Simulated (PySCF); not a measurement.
Isomers of CH13NSi4.

All values: PBE0/pcSseg-1 (PySCF) at GFN2-xTB geometries, gas phase, one conformer each.

Task: Rank by dipole moment, highest first.
A. `[NH2:1][CH2:2][SiH2:3][SiH:4]([SiH3:5])[SiH3:6]` with H–N1–C2–Si3 170° and -72°, N1–C2–Si3–Si4 -39°, C2–Si3–Si4–Si5 -60°
B. `[NH2:1][Si:2]([SiH3:3])([SiH3:4])[CH2:5][SiH3:6]` with H–N1–Si2–Si3 -60° and 162°, N1–Si2–C5–Si6 174°
C. `[CH3:1][NH:2][Si@H:3]([SiH3:4])[SiH2:5][SiH3:6]` with C1–N2–Si3–Si4 177°, N2–Si3–Si5–Si6 168°
D. `[CH3:1][SiH2:2][Si@H:3]([SiH3:4])[NH:5][SiH3:6]` with C1–Si2–Si3–Si4 32°, Si2–Si3–N5–Si6 178°
E. `[SiH3:1][CH2:2][SiH2:3][N:4]([SiH3:5])[SiH3:6]` with Si1–C2–Si3–N4 -178°, C2–Si3–N4–Si5 -169°

Result: A (2.27 D), B (1.87 D), C (1.64 D), D (1.02 D), E (0.66 D).

Task: Rank by HOMO energy, highest first.
A. `[SiH3:1][CH2:2][SiH2:3][N:4]([SiH3:5])[SiH3:6]` with Si1–C2–Si3–N4 -178°, C2–Si3–N4–Si5 -169°
B. `[CH3:1][NH:2][Si@H:3]([SiH3:4])[SiH2:5][SiH3:6]` with C1–N2–Si3–Si4 177°, N2–Si3–Si5–Si6 168°
C. `[NH2:1][Si:2]([SiH3:3])([SiH3:4])[CH2:5][SiH3:6]` with H–N1–Si2–Si3 -60° and 162°, N1–Si2–C5–Si6 174°
D. `[CH3:1][SiH2:2][Si@H:3]([SiH3:4])[NH:5][SiH3:6]` with C1–Si2–Si3–Si4 32°, Si2–Si3–N5–Si6 178°

Result: B (-6.71 eV), C (-6.96 eV), D (-7.21 eV), A (-7.41 eV).

Task: Rank by the highest IAO charge on any atom, highest value first.
A. `[CH3:1][SiH2:2][Si@H:3]([SiH3:4])[NH:5][SiH3:6]` with C1–Si2–Si3–Si4 32°, Si2–Si3–N5–Si6 178°
B. `[SiH3:1][CH2:2][SiH2:3][N:4]([SiH3:5])[SiH3:6]` with Si1–C2–Si3–N4 -178°, C2–Si3–N4–Si5 -169°
C. `[NH2:1][Si:2]([SiH3:3])([SiH3:4])[CH2:5][SiH3:6]` with H–N1–Si2–Si3 -60° and 162°, N1–Si2–C5–Si6 174°
D. `[NH2:1][CH2:2][SiH2:3][SiH:4]([SiH3:5])[SiH3:6]` with H–N1–C2–Si3 170° and -72°, N1–C2–Si3–Si4 -39°, C2–Si3–Si4–Si5 -60°

Result: B (+0.883 e), A (+0.755 e), C (+0.645 e), D (+0.474 e).

All values together:

```
                      SMILES  μ (D)  HOMO (eV)  LUMO (eV)  lowest IAO charge (e)  highest IAO charge (e)  lowest Hirshfeld charge (e)  highest Hirshfeld charge (e)
C[SiH2][Si@H]([SiH3])N[SiH3]   1.02      -7.21      -0.79             -0.929 (N)             +0.755 (Si)                   -0.335 (N)                   +0.351 (Si)
CN[Si@H]([SiH3])[SiH2][SiH3]   1.64      -6.71      -0.64             -0.662 (N)             +0.488 (Si)                   -0.247 (N)                   +0.220 (Si)
 NC[SiH2][SiH]([SiH3])[SiH3]   2.27      -7.14      -0.38             -0.567 (N)             +0.474 (Si)                   -0.205 (N)                   +0.239 (Si)
[SiH3]C[SiH2]N([SiH3])[SiH3]   0.66      -7.41      -0.04             -1.034 (N)             +0.883 (Si)                   -0.348 (N)                   +0.363 (Si)
N[Si]([SiH3])([SiH3])C[SiH3]   1.87      -6.96      -0.52             -0.832 (N)             +0.645 (Si)                   -0.317 (N)                   +0.307 (Si)
```

Conformers: `[CH3:1][SiH2:2][Si@H:3]([SiH3:4])[NH:5][SiH3:6]` with C1–Si2–Si3–Si4 32°, Si2–Si3–N5–Si6 178°; `[CH3:1][NH:2][Si@H:3]([SiH3:4])[SiH2:5][SiH3:6]` with C1–N2–Si3–Si4 177°, N2–Si3–Si5–Si6 168°; `[NH2:1][CH2:2][SiH2:3][SiH:4]([SiH3:5])[SiH3:6]` with H–N1–C2–Si3 170° and -72°, N1–C2–Si3–Si4 -39°, C2–Si3–Si4–Si5 -60°; `[SiH3:1][CH2:2][SiH2:3][N:4]([SiH3:5])[SiH3:6]` with Si1–C2–Si3–N4 -178°, C2–Si3–N4–Si5 -169°; `[NH2:1][Si:2]([SiH3:3])([SiH3:4])[CH2:5][SiH3:6]` with H–N1–Si2–Si3 -60° and 162°, N1–Si2–C5–Si6 174°.

Run times: 5 timed runs behind this (PBE0/pcSseg-1 NMR shielding; inputs of 19 atoms) took 23 to 58 s of wall time each (median 36 s), on one thread of various AMD EPYC and Arm Neoverse processors (where recorded). Some hosts were shared with other jobs.
